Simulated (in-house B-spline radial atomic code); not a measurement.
Successive ionisation energies of neptunium; each step leads to the configuration of the next row (after the last: [He] 2s2 2p1/2(2) 2p3/2(3)). Dirac energy differences include first-order Breit, QED and recoil terms. NIST's values go from ground level to ground level; the uncertainty of those that are theory runs from under 0.1 % in few-electron ions to several per cent in heavy many-electron ones. Computed with an all-electron radial atomic-structure program (B-spline basis): Dirac-Hartree-Fock, jj configuration that fills j = l - 1/2 first, finite nuclei.

A number in brackets counts the electrons of a j subshell.

| ion | configuration | ionisation energy (eV) | tabulated value (eV) | tabulated kind | computed minus tabulated (eV) | highest orbital | largest mean radius (bohr) |
| --- | --- | --- | --- | --- | --- | --- | --- |
| Np69+ | [Ar] 3d3/2(4) 3d5/2(2) | 8305.5 | 8310 | tabulated theory | -5 | 3d5/2 | 0.14712 |
| Np70+ | [Ar] 3d3/2(4) 3d5/2(1) | 8484.0 | 8480 | tabulated theory | 4 | 3d5/2 | 0.14649 |
| Np71+ | [Ar] 3d3/2(4) | ? | ? | tabulated theory | ? | ? | ? |
| Np72+ | [Ar] 3d3/2(3) | 9074.0 | 9070 | tabulated theory | 4 | 3d3/2 | 0.14515 |
| Np73+ | [Ar] 3d3/2(2) | 9263.1 | 9270 | tabulated theory | -7 | 3d3/2 | 0.14446 |
| Np74+ | [Ar] 3d3/2(1) | 9453.8 | 9450 | tabulated theory | 4 | 3d3/2 | 0.14377 |
| Np75+ | [Ne] 3s2 3p6 | 9969.5 | 9970 | tabulated theory | -1 | 3p3/2 | 0.14309 |
| Np76+ | [Ne] 3s2 3p1/2(2) 3p3/2(3) | 10133.7 | 10130 | tabulated theory | 4 | 3p3/2 | 0.14249 |
| Np77+ | [Ne] 3s2 3p1/2(2) 3p3/2(2) | ? | ? | tabulated theory | ? | ? | ? |
| Np78+ | [Ne] 3s2 3p1/2(2) 3p3/2(1) | 10465.0 | 10470 | tabulated theory | -5 | 3p3/2 | 0.14139 |
| Np79+ | [Ne] 3s2 3p1/2(2) | 11734.1 | 11730 | tabulated theory | 4 | 3p1/2 | 0.13529 |
| Np80+ | [Ne] 3s2 3p1/2(1) | 11929.2 | 11930 | tabulated theory | -1 | 3p1/2 | 0.13487 |
| Np81+ | [Ne] 3s2 | ? | ? | tabulated theory | ? | ? | ? |
| Np82+ | [Ne] 3s1 | 12500.1 | 12500 | tabulated theory | 0 | 3s1/2 | 0.13398 |
| Np83+ | [He] 2s2 2p6 | 25866.3 | 25870 | tabulated theory | -4 | 2p3/2 | 0.054811 |

Fill in the row of Np71+.

ionisation energy (eV): 8886.6; tabulated value (eV): 8890; computed minus tabulated (eV): -3; highest orbital: 3d3/2; largest mean radius (bohr): 0.14585.

Fill in the row of Np77+.

ionisation energy (eV): 10298.8; tabulated value (eV): 10300; computed minus tabulated (eV): -1; highest orbital: 3p3/2; largest mean radius (bohr): 0.14194.

Fill in the row of Np81+.

ionisation energy (eV): 12317.9; tabulated value (eV): 12320; computed minus tabulated (eV): -2; highest orbital: 3s1/2; largest mean radius (bohr): 0.13444.

Where is the largest jump?

From Np82+ to Np83+, by a factor of 2.07 (12500 to 25866 eV); the highest orbital goes from 3s1/2 to 2p3/2.

Cost: 16 timed runs behind this took 0.14 to 0.67 s of wall time each (median 0.29 s), on one thread (processor not recorded).
